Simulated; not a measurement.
Energy profile

The step: SiH₂Cl₂ ([Cl][SiH2][Cl]) + CH₄ → CH₄Cl₂Si ([CH3][SiH]([Cl])[Cl]) + H₂; bonds formed: Si1–C7, H2–H6; bonds broken: Si1–H2, H6–C7 (atoms numbered as in the saddle structure below).

Si1  (-0.204, -0.860, -0.278)
H2  (1.178, -0.946, 0.615)
Cl3  (0.910, -1.557, -1.871)
Cl4  (-1.078, -2.062, 1.157)
H5  (-1.433, -0.492, -1.022)
H6  (0.797, 0.092, 0.539)
C7  (0.005, 1.184, 0.201)
H8  (0.769, 1.710, 0.790)
H9  (-0.962, 1.341, 0.681)
H10  (0.018, 1.590, -0.811)
(Å)

Electronic energies by CCSD(T) at an estimated basis limit (MP2 extrapolated from triple and quadruple zeta, plus CCSD(T) − MP2 in triple zeta), on PBE0-D4/def2-TZVP structures; CH$_{6}$Cl$_{2}$Si, closed shell; no counterpoise correction. Computed with an electronic-structure code (basis: def2-TZVPP and def2-QZVPP); correlated methods freeze the cores. Extrapolation: Hartree–Fock as exp(−7.88 √X), correlation as X^−2.97.

**Question.** Give the profile in eV, counted from the separated reactants. (To be estimated.)

**Answer.** By the calculation:
| point | eV |
| --- | --- |
| separated: SiH$_{2}$Cl$_{2}$ (linked as [Cl][SiH2][Cl]; Si1, H2, Cl3, Cl4, H5; singlet) + CH$_{4}$ (H6, C7, H8, H9, H10; singlet) | 0.000 |
| start structure | -0.035 |
| saddle | 3.201 |
| end structure | 0.089 |
| separated: CH$_{4}$Cl$_{2}$Si (linked as [CH3][SiH]([Cl])[Cl]; Si1, Cl3, Cl4, H5, C7, H8, H9, H10; singlet) + H$_{2}$ (H2, H6; singlet) | 0.113 |

The T1 diagnostic stays at or below 0.010. The end structure is not quite a true minimum (one mode of 28i cm⁻¹).

For scale, one of the runs: CCSD(T)/def2-TZVPP, 241 basis functions (an equivalent command: `dft run in.yaml --threads 4`). The run took 87 s on 4 CPU threads (shared host), with 4.3 GiB of host memory at its peak.
